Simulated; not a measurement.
The gradient vanishes at this geometry of [SiH2F]+ (point group C2v).

```xyz
4

Si     0.0328     0.0000    -0.0593
F     -0.7191     0.0000     1.3019
H     -0.8247     0.0000    -1.2666
H      1.5112     0.0000     0.0241
```
Charge +1, spin multiplicity 1.

Q: A frequency calculation with PBE/def2-TZVP, restricted follows. What does it show?

A: Minimum. Modes (cm⁻¹): 648, 701, 882, 1006, 2212, 2295.
